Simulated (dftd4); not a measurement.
C2H10Al2O2, singlet, geometry from GFN2-xTB (such geometries of metal compounds can be far from the true shape); D4 for revpbe run with dftd4.

Input for dftd4:
```
$ dftd4 mol.xyz --func revpbe --charge 0 --json dftd4.json --noedisp

# file mol.xyz
16

Al     1.35190151    -0.25392784    -0.03063847
Al    -1.35190151     0.25392784     0.03063847
O      0.22572182     1.19536812     0.05275813
C      0.48928968     2.57965935     0.20967542
H      1.43332411     2.71371721     0.74141478
H      0.55802806     3.06333856    -0.76596406
H     -0.31761012     3.04259541     0.78109662
H      2.08651786    -0.40790565     1.31800846
H      2.03257327    -0.36578378    -1.41136041
O     -0.22572182    -1.19536812    -0.05275813
C     -0.48928968    -2.57965935    -0.20967542
H     -1.43332411    -2.71371721    -0.74141478
H      0.31761012    -3.04259541    -0.78109662
H     -0.55802806    -3.06333856     0.76596406
H     -2.03257327     0.36578378     1.41136041
H     -2.08651786     0.40790565    -1.31800846
```

What the program printed (banner, timings and long lists left out):

```
                    ____  _____ _____     ____  _  _
      -------------|  _ \|  ___|_   _|---|  _ \| || |------------
     |             | | | | |_    | | ___ | | | | || |_           |
     |             | |_| |  _|   | ||___|| |_| |__   _|          |
     |             |____/|_|     |_|     |____/   |_|            |
     |             ===================================           |
     |            E. Caldeweyher, S. Ehlert & S. Grimme          |
     |          Mulliken Center for Theoretical Chemistry        |
     |                    University of Bonn                     |
      -----------------------------------------------------------

Rational (Becke-Johnson) damping: revpbe-D4-ATM
---------------------
  s6         1.0000
  s8         1.7468
  s9         1.0000
  a1         0.5363
  a2         3.0726
 alp        16.0000
--------------------

Dispersion energy:      -3.9128884940692E-02 Eh

[Info] JSON dump of results written to 'dftd4.json'
```
